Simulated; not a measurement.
All-electron atom: neutral tennessine in [Rn] 5f14 6d9.5 7s2 7p5 7d0.5 (fractional occupations, a model configuration). Calculated with a radial shooting solver on a logarithmic mesh with Libxc functionals: Dirac Kohn-Sham, PBEsol, spin-unpolarised, spherical densities, finite nucleus; open shells fill j = l - 1/2 first; Fermi nuclear charge, rms radius 6.13 fm (estimated from 0.836 A^(1/3) + 0.57 fm).

Radial electron density D(r) = 4 pi r^2 rho(r):

```
   r/bohr * D(r) (the largest magnitude, 236, reaches the edge; | marks zero)
0.0004298 |         *
 0.000621 |              *
0.0008901 |                    *
 0.001286 |                            *
 0.001858 |                                    *
 0.002685 |                                             *
 0.003848 |                                                   *
  0.00556 |                                                   *
 0.008033 |                                               *
  0.01161 |                                          *
  0.01664 |                                             *
  0.02404 |                                                     *
  0.03473 |                                                    *
  0.05018 |                                              *
  0.07192 |                                                      *
   0.1039 |                                                  *
   0.1501 |                                        *
   0.2169 |                                           *
   0.3109 |                      *
   0.4492 |                   *
   0.6491 |            *
   0.9378 |      *
    1.344 |   *
    1.942 | *
    2.806 |*
    4.054 *
    5.811 *
    8.396 *
    12.13 *
    17.53 *
    25.12 *
```

D(r) has 6 maxima, at r = 0.00485, 0.0282, 0.0831, 0.195, 0.449, 11.5 bohr, and minima at 0.0126, 0.0498, 0.143, 0.383, 8.46 bohr, inside which lie 2.34, 10.40, 30.26, 63.86, 116.64 electrons.

Cost: the calculation behind this needed 0.39 s on one thread (processor not recorded).
